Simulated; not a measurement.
Values are calculated unless marked as measured or tabulated.
The seaborgium ion Sg6+, configuration [Rn] 5f14. Level of theory: non-relativistic Kohn-Sham, LB94 model potential, spin-polarised, spherical densities, point nucleus; relativity is left out, which matters for an element this heavy (a radial shooting solver on a logarithmic mesh with Libxc functionals).

Normalised radial functions P(r) = r R(r), r in bohr:

```
   r/bohr * 5d (the largest magnitude, 1.43, reaches the edge; | marks zero)
0.0007295                             *
0.0008493                             *
0.0009808                             *
 0.001133                             *
 0.001308                             *
 0.001511                             *
 0.001745                             *
 0.002015                             *
 0.002327                             *
 0.002709                             *
 0.003129                             *
 0.003613                             *
 0.004173                             *
 0.004819                             *
 0.005566                             *
 0.006428                             *
 0.007423                             *
 0.008642                             *
 0.009981                             *
  0.01153                             *
  0.01331                             |*
  0.01537                             |*
  0.01775                             |*
   0.0205                             | *
  0.02368                             | *
  0.02757                             |  *
  0.03184                             |   *
  0.03677                             |     *
  0.04246                             |      *
  0.04904                             |        *
  0.05664                             |         *
  0.06541                             |          *
  0.07554                             |          *
  0.08794                             |          *
   0.1016                             |       *
   0.1173                             |   *
   0.1355                            *|
   0.1564                      *      |
   0.1807                 *           |
   0.2086              *              |
    0.241             *               |
   0.2805                 *           |
    0.324                         *   |
   0.3741                             |    *
   0.4321                             |              *
    0.499                             |                      *
   0.5763                             |                          *
   0.6656                             |                          *
   0.7686                             |                      *
   0.8948                             |                 *
    1.033                             |           *
    1.193                             |      *
    1.378                             |   *
    1.592                             | *
    1.838                             |*
    2.123                             *
    2.452                             *
    2.854                             *
    3.297                             *
    3.807                             *
    4.397                             *
```

5d: eigenvalue -277.71 eV, 2 radial nodes at r = 0.133, 0.346 bohr, <r> = 0.667 bohr, 90 % of the charge inside 0.962 bohr.

Cost: the calculation behind this took 0.35 s on one thread (processor not recorded).
